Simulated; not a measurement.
All-electron atom: Ne3+ in [He] 2s1 2p4 (not the ground configuration).

Calculated with a radial shooting solver on a logarithmic mesh with Libxc functionals: scalar-relativistic Kohn-Sham, RPBE, spin-polarised, spherical densities, finite nucleus; open shells are filled with parallel spins first; Fermi nuclear charge, rms radius 3.0055 fm.

Energy parts (Ry):
| part | energy |
|---|---|
| total | -247.22741 |
| kinetic | 247.40190 |
| electron-nucleus | -560.75464 |
| Hartree | 87.43489 |
| exchange-correlation | -21.30956 |

Orbitals (lengths in bohr, moments of r in powers of bohr; r(max) is where P^2 peaks):
| orbital | occ. | eigenvalue (Ry) | <r^4> | r(max) | <1/r> | <r> |
|---|---|---|---|---|---|---|
| 1s up | 1 | -67.19117 | 0.002942 | 0.1025 | 9.639 | 0.1578 |
| 1s down | 1 | -66.95909 | 0.002901 | 0.1025 | 9.651 | 0.1574 |
| 2s up | 1 | -7.80097 | 0.9841 | 0.6441 | 1.844 | 0.7902 |
| 2s down | 0 | -7.13002 | 1.128 | 0.6522 | 1.796 | 0.8115 |
| 2p up | 3 | -6.10530 | 1.027 | 0.5610 | 1.737 | 0.7498 |
| 2p down | 1 | -5.44031 | 1.259 | 0.5689 | 1.693 | 0.7789 |

The highest occupied level is 2p down at -74.019 eV. The configuration is held as typed, so some empty levels lie below it. Summed over all electrons, <r^2> = 3.665 bohr^2, which gives a Langevin (diamagnetic) susceptibility term of -2.9 x 10^-6 cm^3/mol. The spin density at the nucleus is 21.50 e/bohr^3 (1s -0.61, 2s 22.11). Spin moment in Bohr magnetons: 3. The electron density at the nucleus is 638.1 e/bohr^3 (large components only).

Cost: the run behind this took 0.07 s on one thread (processor not recorded).
